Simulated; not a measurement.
Reaction (formal exchange of groups at the Al–O bond): `C[O][Al]([NH2])[O]C` + SiH₄ → `C[O][Al]([NH2])[SiH3]` + CH₃OH

Isolated molecules relaxed with PBE0-D4/def2-TZVP; ΔE leaves out vibrations. CBS: MP2 limit from def2 TZ/QZ plus the TZ coupled-cluster correction, frozen cores. This one scheme is used for every species. Functionals use def2-TZVPP. One conformer a species, not always the lowest.

| level | ΔE (kJ/mol) |
| --- | --- |
| PBE-D4 | 95.1 |
| PBE0-D4 | 101.8 |
| MP2/def2-TZVPP | 127.6 |
| CCSD/CBS(def2) | 120.7 |

**Question.** What does CCSD(T)/CBS give? (Estimate.)

**Answer.** Computed: +117.5 kJ/mol. The listed levels differ from it by -22.4, -15.7, 10.1, 3.2 kJ/mol.

Largest T1 diagnostic among the species: 0.013.

From PBE to PBE0 (25 % exact exchange), in def2-TZVPP and without D4, ΔE moves by +7.0 kJ/mol. In def2-TZVPP, CCSD(T) changes the Hartree–Fock value by −20.1 kJ/mol (the triples alone add −3.2 kJ/mol) and MP2 changes it by −11.1 kJ/mol.

CCSD(T)/CBS has its own doubt, a few kJ/mol and more with outer-core shells, so smaller differences from it don't rank the levels.

Wall times of runs on species here (5 to 14 atoms): PBE-D4/def2-TZVPP single point (4 runs), 0.6 to 3.9 s each; CCSD(T)/def2-TZVPP single point (4 runs), 1 s to 23 min each. They ran on 2 to 4 threads of Arm Neoverse V1 or Arm Neoverse V2 (where recorded). Some hosts were shared with other jobs. The program was a development build.
